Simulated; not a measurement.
Correlation energies from several functionals, in hartree. Species: Kr3+ [Ar] 3d10 4s2 4p3; Li [He] 2s1; Th4+ [Rn]; Cn [Rn] 5f14 6d10 7s2; Mg [Ne] 3s2. Calculated with a radial shooting solver on a logarithmic mesh with Libxc functionals: non-relativistic Kohn-Sham, r2SCAN, spin-polarised, spherical densities, point nucleus; meta-GGA in the generalised Kohn-Sham scheme. Every spin shell is full or empty, so the densities are truly spherical. Functionals are evaluated on that one density, not self-consistently.

| functional | Kr3+ | Li | Th4+ | Cn | Mg |
|---|---|---|---|---|---|
| PW92 | -3.0860 | -0.15084 | -9.2446 | -12.205 | -0.88776 |
| VWN5 | -3.1007 | -0.15152 | -9.2810 | -12.251 | -0.89188 |
| Wigner | -1.6972 | -0.10413 | -4.6800 | -6.0871 | -0.60467 |
| Chachiyo | -3.0404 | -0.14769 | -9.1496 | -12.085 | -0.87063 |
| PBEsol | -1.8664 | -0.064647 | -6.0982 | -8.2435 | -0.48420 |
| AM05 | -2.8546 | -0.13178 | -8.7294 | -11.581 | -0.79849 |
| OP (B88) | -1.5619 | -0.062001 | -4.6806 | -6.1741 | -0.44399 |
| revTPSS | -1.6565 | -0.052365 | -5.4956 | -7.4700 | -0.42793 |
| r2SCAN | -1.6459 | -0.045885 | -5.4946 | -7.4711 | -0.41317 |

Run times: 5 timed runs behind this took 0.29 to 0.83 s of wall time each (median 0.39 s), on one thread (processor not recorded).
